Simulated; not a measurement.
Program: an electronic-structure code. Geometries: PBE0-D4/def2-TZVP. ΔE: electronic, gas phase. CCSD(T)/CBS adds triple-zeta CCSD(T) − MP2 to the extrapolated MP2 energy (def2 sets, frozen cores). DFT in def2-TZVPP. Each species was taken in one conformer, which may not be the lowest.

`CBB(C)F` + `B[Si](O)(O)F` → `BB(C)F` + `B[Si](O)(F)OC`  (redistribution)

```
         level  ΔE (kcal/mol)  difference from CCSD(T)/CBS
        PBE-D4           25.4                          0.5
     r2SCAN-D4           25.3                          0.4
       PBE0-D4           25.3                          0.4
       ωB97X-V           23.3                         -1.6
           PBE           25.7                          0.8
        r2SCAN           25.4                          0.5
          PBE0           25.6                          0.7
 HF/def2-TZVPP           20.8                         -4.1
MP2/def2-TZVPP           25.6                          0.7
 MP2/CBS(def2)           26.3                          1.4
   CCSD(T)/CBS           24.9                            0
```

Largest T1 diagnostic among the species: 0.012.

In def2-TZVPP, CCSD(T) changes the Hartree–Fock value by +3.4 kcal/mol (the triples alone add +0.3 kcal/mol) and MP2 changes it by +4.8 kcal/mol.

CCSD(T)/CBS has its own doubt, a few kJ/mol and more with outer-core shells, so smaller differences from it don't rank the levels.

Wall-clock times of runs on species here (9 to 12 atoms): PBE-D4/def2-TZVPP single point (4 runs), 1.9 to 3.2 s each; r2SCAN-D4/def2-TZVPP single point (4 runs), 3 to 6 s each; PBE0-D4/def2-TZVP relaxation (4 runs), 20 s to 2.7 min each; CCSD(T)/def2-TZVPP single point (4 runs), 40 s to 5.5 min each. They ran on 2 to 4 threads of AMD EPYC 7B13 or Arm Neoverse V2. The hosts were shared, so the times are rough. The program was a development build.
